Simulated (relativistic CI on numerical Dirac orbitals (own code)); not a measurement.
## Og LXII: q coefficients and field-shift factors

Method of calculation: Dirac-Coulomb-Breit CI, KLI orbitals optimised for each configuration, derivatives by finite differences, unscaled Slater integrals, QED left out (own radial code, finite nucleus).

Configuration list (outside the closed core [Ar] 3d10): 4s2.4p6.4d10.4f11, 4s2.4p6.4d9.4f12, 4s2.4p6.4d8.4f13, 4s2.4p6.4d10.4f10.5s, 4s2.4p6.4d10.4f9.5s2, 4s2.4p5.4d10.4f12, 4s2.4p4.4d10.4f13, 4s.4p6.4d10.4f12. Levels of other configurations are missing.

With x = (α/α₀)² − 1 an excitation energy changes as ω = ω₀ + qx; K = 2q/ω₀ is the relative enhancement. Terms are leading LS components, so labels can repeat. The field-shift factor is F = δν/δ⟨r²⟩ for the transition from the lowest level.

Lowest level 4s2.4p6.4d10.4f11 4I°_15/2.

```tsv
Level	ω₀ (cm⁻¹)	q (cm⁻¹)	F (GHz/fm²)
4s2.4p6.4d10.4f11 2G°_9/2	52068	1912	5.63
4s2.4p6.4d10.4f11 2H°_11/2	76266	3502	9.8
4s2.4p6.4d10.4f11 2P°_3/2	87303	5010	11
4s2.4p6.4d10.4f11 2D°_5/2	158029	10210	21.9
4s2.4p6.4d10.4f11 2F°_7/2	197556	14570	30.1
4s2.4p6.4d10.4f11 4I°_13/2	402812	383300	242
4s2.4p6.4d10.4f11 2H°_9/2	453615	385700	248
4s2.4p6.4d10.4f11 2H°_11/2	466463	382600	249
4s2.4p6.4d10.4f11 4F°_7/2	472143	386500	251
4s2.4p6.4d10.4f11 2K°_15/2	476105	372700	247
4s2.4p6.4d10.4f11 4S°_3/2	481907	389600	252
4s2.4p6.4d10.4f11 4G°_9/2	506671	388800	256
4s2.4p6.4d10.4f11 2D°_5/2	512713	385000	254
4s2.4p6.4d10.4f11 2P°_1/2	530431	388500	257
4s2.4p6.4d10.4f11 2I°_13/2	535657	378000	256
4s2.4p6.4d10.4f11 2I°_11/2	543545	376900	256
4s2.4p6.4d10.4f11 2L°_17/2	551566	369600	255
4s2.4p6.4d10.4f11 4D°_3/2	559445	388600	262
4s2.4p6.4d10.4f11 2F°_5/2	567653	391500	264
4s2.4p6.4d10.4f11 4D°_7/2	568139	394400	265
4s2.4p6.4d10.4f11 2H°_9/2	617012	386600	269
4s2.4p6.4d10.4f11 2G°_7/2	671466	382900	273
4s2.4p6.4d10.4f11 2F°_5/2	781540	386500	288
```

At this charge energies of transitions that change n are usually good to better than 1 %, and those within a shell (Δn = 0) to a few per cent.

Problem. Which transition from the lowest level has the largest |K|?

Solution. 4s2.4p6.4d10.4f11 4I°_13/2 at 402812 cm⁻¹, K = 1.9.
